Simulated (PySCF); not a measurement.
Values are calculated unless marked as measured or tabulated.
## C2H7GeO

C2H7GeO is a small molecule (built as: C site whose three back bonds go to CH3, OGeH3, H), neutral, doublet. The structure, one conformer, was relaxed in the gas phase by PBE0-D3(BJ)/def2-SVP. No frequency run checks that it is a minimum.

SMILES: C[CH][O][GeH3]

| atom | x (Å) | y (Å) | z (Å) |
| --- | --- | --- | --- |
| C1 | -0.767 | 0.883 | 0.407 |
| C2 | -0.019 | 0.223 | 1.506 |
| O3 | -0.888 | 0.287 | -0.803 |
| Ge4 | 0.440 | -0.603 | -1.622 |
| H5 | -1.607 | 1.549 | 0.631 |
| H6 | 1.025 | -0.011 | 1.225 |
| H7 | 0.022 | 0.879 | 2.388 |
| H8 | -0.482 | -0.734 | 1.826 |
| H9 | 0.706 | -1.931 | -0.889 |
| H10 | -0.115 | -0.841 | -3.030 |
| H11 | 1.702 | 0.280 | -1.630 |

EPR values by unrestricted B3LYP, IGLO-III on C O, def2-TZVP-core on Ge, pcH-1 on H (-core: s and p functions uncontracted, three tight s functions added).

Question: Predict g and the largest hyperfine couplings. Where does the spin sit?

Answer: g = 2.0015, 2.0019, 2.0041. The spin sits on C1 (94 %, bonded to 1 C + 1 O + 1 H) by Mulliken populations.
```csv
atom,isotope,isotropic (MHz),"dipolar, principal values (MHz)"
C1,13C,140.9,"-74.6, -72.8, 147.4"
H8,1H,132.9,"-4.1, -2.9, 7.0"
H5,1H,-45.2,"-34.2, -1.6, 35.7"
H6,1H,59.0,"-5.0, -4.3, 9.2"
O3,17O,-13.3,"-51.1, 24.6, 26.5"
C2,13C,-16.8,"-2.4, -1.8, 4.2"
```

Question: How do the isotropic couplings move with BHandHLYP?

Answer: C1 140.9 to 177.5 MHz, H8 132.9 to 133.8 MHz, H5 -45.2 to -57.3 MHz, H6 59.0 to 59.7 MHz.

Hyperfine couplings lack scalar relativity, which matters from Cu on.

Run times: of two timed runs behind this (inputs of 11 atoms), the shorter took 91 s of wall time and the longer 99 s, on one thread of Arm Neoverse V2. The hosts were shared, so the times are rough.
